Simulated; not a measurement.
Isoelectronic series with 46 electrons, all held in the configuration [Kr] 4d10, which need not be the ground one along the series. Method: scalar-relativistic Kohn-Sham, PBE, spin-polarised, spherical densities, finite nucleus; Fermi nuclear charge, rms radius of each element as measured or else 0.836 A^(1/3) + 0.57 fm; computed with a radial shooting solver on a logarithmic mesh with Libxc functionals. Total energies (hartree) and mean radii <r> (bohr):

| ion | E (hartree) | 4d | 4p | 4s |
|---|---|---|---|---|
| Pd | -5045.79436 | 1.590 | 1.044 | 0.9469 |
| Sb5+ | -6475.81451 | 1.002 | 0.8487 | 0.7894 |
| Ba10+ | -8109.6346 | 0.7768 | 0.7079 | 0.6695 |
| Pm15+ | -9952.3512 | 0.6423 | 0.6066 | 0.5791 |
| Dy20+ | -12010.7488 | 0.5501 | 0.5305 | 0.5089 |
| Lu25+ | -14293.2015 | 0.4820 | 0.4711 | 0.4527 |
| Os30+ | -16809.7260 | 0.4294 | 0.4234 | 0.4067 |
| Tl35+ | -19572.1672 | 0.3872 | 0.3841 | 0.3682 |
| Rn40+ | -22594.4379 | 0.3526 | 0.3512 | 0.3353 |
| Pa45+ | -25894.5362 | 0.3237 | 0.3231 | 0.3069 |
| Cm50+ | -29492.5834 | 0.2991 | 0.2988 | 0.2819 |
| Md55+ | -33414.9795 | 0.2779 | 0.2777 | 0.2597 |
| Sg60+ | -37693.8923 | 0.2594 | 0.2590 | 0.2397 |
| Rg65+ | -42369.8672 | 0.2431 | 0.2424 | 0.2216 |
| Lv70+ | -47495.8307 | 0.2287 | 0.2275 | 0.2048 |

Run times: 15 timed runs behind this needed 0.18 to 0.2 s of wall time each (median 0.19 s), on one thread (processor not recorded).
